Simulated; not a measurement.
Values are calculated unless marked as measured or tabulated.
Species: Re III. Configuration: [Xe] 4f14 5d5. Level of theory: scalar-relativistic Kohn-Sham, PBE, spin-polarised, spherical densities, point nucleus; open shells are filled with parallel spins first (spin-orbit coupling, left out, can overturn this in heavy ions) (a radial shooting solver on a logarithmic mesh with Libxc functionals).

Normalised radial functions P(r) = r R(r), r in bohr:

r,5p down,4f down
0.001189,0.0025,0.0000
0.001384,0.0032,0.0000
0.001598,0.0040,0.0000
0.001846,0.0051,0.0000
0.002132,0.0065,0.0000
0.002462,0.0083,0.0000
0.002843,0.0105,0.0000
0.003284,0.0133,0.0000
0.003793,0.0169,0.0000
0.00438,0.0213,0.0000
0.005099,0.0272,0.0000
0.005889,0.0342,0.0000
0.006801,0.0428,0.0000
0.007854,0.0533,0.0000
0.009071,0.0660,0.0001
0.01048,0.0813,0.0001
0.0121,0.0992,0.0002
0.01397,0.1200,0.0003
0.01614,0.1433,0.0005
0.01878,0.1703,0.0009
0.02169,0.1969,0.0015
0.02505,0.2229,0.0026
0.02893,0.2456,0.0042
0.03342,0.2617,0.0069
0.03859,0.2669,0.0112
0.04457,0.2562,0.0178
0.05147,0.2249,0.0281
0.05944,0.1691,0.0438
0.0692,0.0826,0.0685
0.07992,-0.0221,0.1027
0.0923,-0.1393,0.1509
0.1066,-0.2528,0.2167
0.1231,-0.3406,0.3036
0.1422,-0.3780,0.4135
0.1642,-0.3441,0.5464
0.1896,-0.2295,0.6986
0.219,-0.0436,0.8619
0.2549,0.1940,1.0320
0.2944,0.4038,1.1741
0.34,0.5383,1.2801
0.3927,0.5483,1.3346
0.4535,0.4130,1.3293
0.5238,0.1490,1.2649
0.6049,-0.1936,1.1503
0.6986,-0.5454,0.9996
0.8068,-0.8371,0.8296
0.9392,-1.0242,0.6471
1.085,-1.0653,0.4854
1.253,-0.9859,0.3448
1.447,-0.8227,0.2309
1.671,-0.6227,0.1452
1.93,-0.4284,0.0854
2.228,-0.2669,0.0466
2.574,-0.1489,0.0233
2.972,-0.0733,0.0105
3.46,-0.0298,0.0040
3.996,-0.0108,0.0014
4.615,-0.0033,0.0004
5.33,-0.0008,0.0001
6.155,-0.0002,0.0000

5p down: eigenvalue -61.672 eV, 3 radial nodes at r = 0.0777, 0.225, 0.559 bohr, <r> = 1.20 bohr, 90 % of the charge inside 1.75 bohr. 4f down: eigenvalue -58.251 eV, 0 radial nodes, <r> = 0.578 bohr, 90 % of the charge inside 0.949 bohr.

Run time: the run behind this took 0.26 s of wall time on one thread (processor not recorded).
